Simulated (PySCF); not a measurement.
**A survey of 15N NMR shifts**

How the numbers were obtained: GFN2-xTB geometry, GIAO PBE0/pcSseg-1 shieldings, in PySCF (single conformer, averaged over atoms made equivalent by symmetry, fast rotation or ring inversion, relativity neglected, gas phase).

Shieldings were converted by a linear fit to measured shifts: 15N: δ = -148.07 − 0.921σ (rms 6.3 ppm, 71 shifts vs CH3NO2, solution or neat liquid). A few per cent of atoms miss by over 2 rms, more outside the fitted compound classes.

Question: Give the 15N shifts of `C[C@H]1C=NN(C2CCC2)C1`, `C#CC[C@@H]1C[SiH2][Si@H]1N`, `N#CC/C=C\C[SiH2][SiH3]`, `Cc1cnn(CC(C)C)c1`, `CCCCn1ccc(C)n1`, `C=CCN1CCCN1C=C`, `CCn1nc(F)cc1F`, `CN[C@@H]1[C@H]2[C@H]3C[C@@H]1[C@@]23CN`.

Answer: 
```
                                                                      compound                              environment  δ (ppm)
      [CH3:1][C@H:2]1[CH:3]=[N:4][N:5]([CH:6]2[CH2:7][CH2:8][CH2:9]2)[CH2:10]1                       N4: imine nitrogen    -36.6
      [CH3:1][C@H:2]1[CH:3]=[N:4][N:5]([CH:6]2[CH2:7][CH2:8][CH2:9]2)[CH2:10]1            N5: nitrogen bonded to O or N   -240.1
                                                    C#CC[C@@H]1C[SiH2][Si@H]1N               nitrogen bonded to Si, 2 H   -376.7
                                                        N#CC/C=C\C[SiH2][SiH3]                         nitrile nitrogen   -121.2
          [CH3:1][c:2]1[cH:3][n:4][n:5]([CH2:6][CH:7]([CH3:8])[CH3:9])[cH:10]1   N4: pyridine-type nitrogen of an azole    -70.7
          [CH3:1][c:2]1[cH:3][n:4][n:5]([CH2:6][CH:7]([CH3:8])[CH3:9])[cH:10]1           N5: pyrrole-type ring nitrogen   -175.5
           [CH3:1][CH2:2][CH2:3][CH2:4][n:5]1[cH:6][cH:7][c:8]([CH3:9])[n:10]1  N10: pyridine-type nitrogen of an azole    -79.5
           [CH3:1][CH2:2][CH2:3][CH2:4][n:5]1[cH:6][cH:7][c:8]([CH3:9])[n:10]1           N5: pyrrole-type ring nitrogen   -178.3
         [CH2:1]=[CH:2][CH2:3][N:4]1[CH2:5][CH2:6][CH2:7][N:8]1[CH:9]=[CH2:10]            N8: nitrogen bonded to O or N   -255.2
         [CH2:1]=[CH:2][CH2:3][N:4]1[CH2:5][CH2:6][CH2:7][N:8]1[CH:9]=[CH2:10]            N4: nitrogen bonded to O or N   -271.8
                        [CH3:1][CH2:2][n:3]1[n:4][c:5]([F:6])[cH:7][c:8]1[F:9]   N4: pyridine-type nitrogen of an azole   -130.2
                        [CH3:1][CH2:2][n:3]1[n:4][c:5]([F:6])[cH:7][c:8]1[F:9]           N3: pyrrole-type ring nitrogen   -211.4
[CH3:1][NH:2][C@@H:3]1[C@H:4]2[C@H:5]3[CH2:6][C@@H:7]1[C@@:8]23[CH2:9][NH2:10]                       N2: amine nitrogen   -348.7
[CH3:1][NH:2][C@@H:3]1[C@H:4]2[C@H:5]3[CH2:6][C@@H:7]1[C@@:8]23[CH2:9][NH2:10]                      N10: amine nitrogen   -368.2
```

Cost: 8 timed runs behind this (PBE0/pcSseg-1 NMR shielding; inputs of 15 to 24 atoms) took 21 s to 3 min of wall time each (median 91 s), on one thread of various AMD EPYC, Arm Neoverse and Intel Xeon processors (where recorded). Some hosts were shared with other jobs, which can slow a run.
